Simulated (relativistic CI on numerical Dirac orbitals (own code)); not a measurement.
## Electric-dipole transitions in Th²⁵⁺

These numbers are calculated, not measured: Dirac-Coulomb-Breit CI, orbitals from a KLI potential per configuration, model QED (radiative potential, 1s self-energy scaled to tabulated hydrogen-like ionisation energies), unscaled Slater integrals (own radial code, finite nucleus).

CI space (outside the closed core [Kr] 4d10): 4f14 5s2 5p3, 4f14 5s 5p4, 4f14 5s2 5p2 5d, 4f14 5s 5p3 5d, 4f14 5s2 5p2 5f, 4f13 5s2 5p4, 4f14 5s 5p3 5f, 4f14 5s2 5p2 5g, 4f14 5p4 5d, 4f14 5s2 5p2 6s, 4f14 5s 5p2 5d2, 4f14 5s 5p3 5g, 4f14 5s2 5p 5d 5f, 4f14 5s2 5p2 6p, 4f13 5s2 5p3 5d, 4f14 5p4 6s, 4f14 5s 5p3 6s, 4f14 5s 5p2 5d 6s, 4f14 5s2 5p2 6d, 4f14 5s2 5p 5f 6s, 4f14 5p5, 4f13 5p6, 4f14 5s2 5p 5d2, 4f14 5s2 5d3, 4f14 5s 5p 5d3, 4f14 5s2 5d2 5f, 4f14 5s 5p 5d2 5f, 4f14 5p3 5d2, 4f14 5p2 5d3, 4f14 5p2 5d2 5f, 4f13 5p4 5d2, 4f14 5s2 5p 5f2, 4f14 5s2 5d 5f2, 4f14 5s 5p 5d 5f2, 4f14 5s2 5f3, 4f14 5s 5p 5f3, 4f14 5s2 5p 5d 6s, 4f14 5s2 5d2 6s, 4f14 5s 5p 5d2 6s, 4f14 5s2 5d 5f 6s, 4f14 5s 5p 5d 5f 6s, 4f14 5p4 5f, 4f13 5p5 5f, 4f14 5s 5p2 5d 5f, 4f14 5p2 5d 5f2, 4f14 5s2 5p 6s2, 4f14 5s2 5d 6s2, 4f14 5s 5p 5d 6s2, 4f14 5s2 5f 6s2, 4f14 5s 5p 5f 6s2. Double excitations out of closed p, d and f shells are left out; levels of such configurations are missing from the list, as are those of other unlisted configurations, and high levels can miss mixing partners. These lack a partner that the ground configuration has and come out too high: 4f13 5s2 5p3 5d, 4f14 5s2 5p2 5g, 4f14 5s 5p3 5g, 4f14 5s2 5p2 6p, 4f14 5s2 5p2 6d.

| λ vac (nm) | Lower | Upper | A (s⁻¹) | E lower (cm⁻¹) | E upper (cm⁻¹) |
| --- | --- | --- | --- | --- | --- |
| 7.4829 | 4f14 5s2 5p2 5d 2D_3/2 [5] | 4f14 5s2 5p 5d2 2D°_3/2 [79] | 1.71e+12 | 780852 | 2117241 |
| 7.6009 | 4f14 5s2 5p2 5d 2D_5/2 [6] | 4f14 5s2 5p 5d2 2F°_7/2 [89] | 1.07e+12 | 880519 | 2196159 |
| 7.6037 | 4f14 5s2 5p3 2P°_3/2 [1] | 4f14 5s2 5p2 5d 2D_3/2 [18] | 1.38e+12 | 0 | 1315144 |
| 7.6351 | 4f14 5s2 5p3 4S°_3/2 [2] | 4f14 5s2 5p2 5d 2D_3/2 [34] | 7.93e+11 | 436327 | 1746061 |
| 7.6476 | 4f14 5s2 5p3 2P°_3/2 [1] | 4f14 5s2 5p2 5d 2D_5/2 [17] | 9.90e+11 | 0 | 1307607 |
| 7.6487 | 4f14 5s2 5p2 5d 2D_5/2 [6] | 4f14 5s2 5p 5d2 4D°_5/2 [88] | 1.17e+12 | 880519 | 2187924 |
| 7.7187 | 4f14 5s2 5p3 2D°_5/2 [3] | 4f14 5s2 5p2 5d 2F_7/2 [41] | 8.10e+11 | 463028 | 1758584 |
| 7.7747 | 4f14 5s2 5p3 2D°_5/2 [3] | 4f14 5s2 5p2 5d 2D_5/2 [36] | 5.63e+11 | 463028 | 1749243 |
| 7.8257 | 4f14 5s2 5p2 5d 2D_5/2 [17] | 4f14 5s2 5p 5d2 2G°_7/2 [192] | 1.03e+12 | 1307607 | 2585448 |
| 8.0281 | 4f14 5s2 5p2 5d 2D_3/2 [5] | 4f14 5s2 5p 5d2 4G°_5/2 [72] | 6.48e+11 | 780852 | 2026471 |
| 9.1869 | 4f14 5s2 5p2 5d 2D_3/2 [5] | 4f14 5s2 5p2 5f 2F°_5/2 [61] | 6.82e+11 | 780852 | 1869364 |
| 9.2053 | 4f14 5s2 5p2 5d 2G_7/2 [14] | 4f14 5s2 5p2 5f 4G°_9/2 [133] | 5.56e+11 | 1241882 | 2328209 |
| 9.7394 | 4f14 5s2 5p2 5d 4D_7/2 [15] | 4f14 5s2 5p2 5f 4F°_9/2 [130] | 4.47e+11 | 1298279 | 2325037 |
| 9.8929 | 4f14 5s2 5p2 5d 2D_5/2 [23] | 4f14 5s2 5p2 5f 2G°_7/2 [162] | 8.81e+11 | 1397877 | 2408701 |
| 9.9672 | 4f14 5s2 5p3 2D°_5/2 [3] | 4f14 5s 5p4 2D_5/2 [27] | 4.28e+11 | 463028 | 1466320 |
| 9.9759 | 4f14 5s2 5p2 5d 2F_7/2 [22] | 4f14 5s2 5p2 5f 2G°_9/2 [157] | 7.71e+11 | 1394575 | 2396986 |
| 10.280 | 4f14 5s2 5p3 2P°_3/2 [7] | 4f14 5s2 5p2 5d 2D_5/2 [66] | 8.05e+11 | 938294 | 1911060 |
| 10.302 | 4f14 5s 5p4 4P_5/2 [8] | 4f14 5s 5p3 5d 4D°_7/2 [67] | 4.45e+11 | 955954 | 1926599 |
| 10.400 | 4f14 5s2 5p3 4S°_3/2 [2] | 4f14 5s2 5p2 5d 2D_5/2 [23] | 5.59e+11 | 436327 | 1397877 |
| 10.735 | 4f14 5s2 5p3 2D°_5/2 [3] | 4f14 5s2 5p2 5d 2F_7/2 [22] | 3.93e+11 | 463028 | 1394575 |

Terms are leading LS components. Brackets give the number of a level in order of energy, since labels repeat. The list gives strong lines, with weight on those to low levels, without lines whose two gauges differ by over a factor of 2.5, among the lowest 400 of 10163 levels, so that lines to higher ones, which can be the strongest, are missing. Levels whose partners in the same complex of configurations lie outside the list can be far off, and so can their lines. Rates are taken at the computed energies, electric ones in the length gauge.

At this charge energies of transitions that change n are usually good to better than 1 %, and those within a shell (Δn = 0) to a few per cent.

LS names give the leading component of a level, which can be under half, so a name can repeat, a term be missing and a line seem to break the LS rules.

Time and hardware: the run behind this took 17 s on one thread of Intel Xeon Platinum 8375C (Ice Lake). The host was shared with other jobs, which can slow a run.
